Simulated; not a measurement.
Input (HF/cc-pV(Q+d)Z):
A basis named .json is the Basis Set Exchange file of that set.

Input:
```yaml
crystal:
  periodic: [false, false, false]
  atoms:
    - {symbol: C, position_ang: [-2.23602167, -0.12907857, -0.00847515]}
    - {symbol: C, position_ang: [-0.74449004, -0.17442297, 0.11709029]}
    - {symbol: C, position_ang: [0.00078433, -1.00543156, 0.91725390]}
    - {symbol: C, position_ang: [1.43907013, -0.87964936, 0.88370247]}
    - {symbol: C, position_ang: [1.73431041, 0.10556828, 0.00159997]}
    - {symbol: S, position_ang: [0.28646737, 0.88055291, -0.78711687]}
    - {symbol: H, position_ang: [-2.65362397, 0.84516866, 0.27125001]}
    - {symbol: H, position_ang: [-2.67888962, -0.88061286, 0.65211477]}
    - {symbol: H, position_ang: [-2.58029468, -0.33982218, -1.02771935]}
    - {symbol: H, position_ang: [-0.51900633, -1.72877902, 1.54778782]}
    - {symbol: H, position_ang: [2.68641778, 0.51328387, -0.31659222]}
basis:
  gaussian:
    orbitals: cc-pV_Q+d_Z.json
hamiltonian:
  xc: hf
total_charge: -1
```

End of the output:

```
integrals: 0.73 GiB planned
1910 factors; their error is unknown
mean field: 4.59 GiB planned
mean field evaluation 1: about -16044.3893 eV, gradient 3.7e1 eV
mean field evaluation 2: about -16047.0499 eV, gradient 2.6e1 eV
mean field evaluation 4: about -16049.0166 eV, gradient 1.7e0 eV
mean field evaluation 8: about -16049.0381 eV, gradient 1.1e-1 eV
mean field evaluation 16: about -16049.0789 eV, gradient 1.3e-5 eV
mean field -16049.07891901 eV, -589.7927718172 hartree, gradient 1.3e-5 eV, S^2 0.000000; 0 other end points of the search recorded, 0 dependent functions left out
reference -16049.07891901 eV, -589.7927718172 hartree; 26, 26 occupied and 463, 463 virtual orbitals, 1910 factors
Total energy: -16049.07891901 eV, -589.7927718172 hartree
```
